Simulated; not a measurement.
All-electron atom: Bk48+ in [Kr] 4d10 4f3 (the NIST ground configuration). Calculated with a radial shooting solver on a logarithmic mesh with Libxc functionals: non-relativistic Kohn-Sham, TPSS, spin-polarised, spherical densities, point nucleus; open shells are filled with parallel spins first (spin-orbit coupling, left out, can overturn this in heavy ions); meta-GGA in the generalised Kohn-Sham scheme; relativity is left out, which matters for an element this heavy.

Normalised radial functions P(r) = r R(r), r in bohr:

r,5s up
0.0007593,0.0790
0.0009808,0.0998
0.001267,0.1252
0.001637,0.1558
0.002131,0.1929
0.002753,0.2335
0.003556,0.2767
0.004593,0.3186
0.005934,0.3521
0.007665,0.3663
0.009901,0.3462
0.01279,0.2743
0.01652,0.1358
0.02134,-0.0705
0.02757,-0.3161
0.0359,-0.5304
0.04637,-0.5776
0.0599,-0.3508
0.07737,0.1465
0.09995,0.6723
0.1291,0.7802
0.1668,0.1743
0.2154,-0.7791
0.2783,-1.0712
0.3595,-0.1006
0.4681,1.3271
0.6046,1.6715
0.781,0.9454
1.009,0.2545
1.303,0.0294
1.684,0.0012

5s up (empty): eigenvalue -1811.3 eV, 4 radial nodes at r = 0.0197, 0.0724, 0.175, 0.366 bohr, <r> = 0.552 bohr, 90 % of the charge inside 0.762 bohr.

Run time: the run behind this took 0.21 s on one thread (processor not recorded).
